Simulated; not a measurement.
Start from `C[Si](C)(C)[O][Cu]` and change one atom or group to get `C[SiH](C)C`.

PBE0-D4/def2-TZVP geometries, multiplicity 1. Each molecule was computed in one conformer, which needn't be the lowest.

Scalar relativity is left out up to krypton.

```tsv
property	`C[Si](C)(C)[O][Cu]`
size of the dipole moment (PBE/def2-TZVPP) / D	3.48
zero-point energy (PBE0-D4/def2-TZVP) / kJ/mol	300.2
HOMO–LUMO gap (PBE/def2-TZVPP) / eV	1.65
HOMO energy (B3LYP/def2-TZVPP) / eV	-6.66
HOMO energy (ωB97M-V/def2-TZVPP) / eV	-9.16
size of the dipole moment (B3LYP/def2-TZVPP) / D	4.18
```

What does the change do to each property? (Best estimate.)

Computed: 
```csv
property,`C[SiH](C)C`,shift
size of the dipole moment (PBE/def2-TZVPP) / D,0.61,-2.87
zero-point energy (PBE0-D4/def2-TZVP) / kJ/mol,311.5,11.3
HOMO–LUMO gap (PBE/def2-TZVPP) / eV,7.56,5.91
HOMO energy (B3LYP/def2-TZVPP) / eV,-8.33,-1.67
HOMO energy (ωB97M-V/def2-TZVPP) / eV,-10.80,-1.64
size of the dipole moment (B3LYP/def2-TZVPP) / D,0.57,-3.61
```

With PBE0 the HOMO falls by 1.73 eV and the LUMO rises by 3.87 eV, so the gap widens by about 5.60 eV. PBE moves the HOMO by -1.82 eV and ωB97M-V by -1.64 eV. The zero-point energy changes by 11.3 kJ/mol with -3 modes. Dipoles are sizes alone; their direction can turn.

B3LYP here is the variant with VWN-RPA as its local correlation; programs differ in this.

Wall-clock times of runs on species here (14 to 15 atoms): PBE0-D4/def2-TZVPP single point (2 runs), 4.7 to 22 s each on 2 to 4 threads, plus one NVIDIA H100 GPU for one of the runs; PBE0-D4/def2-TZVP vibrational analysis (2 runs), 3 to 4.1 min each on 2 to 4 threads, plus one NVIDIA H100 GPU for one of the runs. The processor was AMD EPYC 7R13 (where recorded). Some hosts and some GPUs were shared with other jobs. The program was a development build.
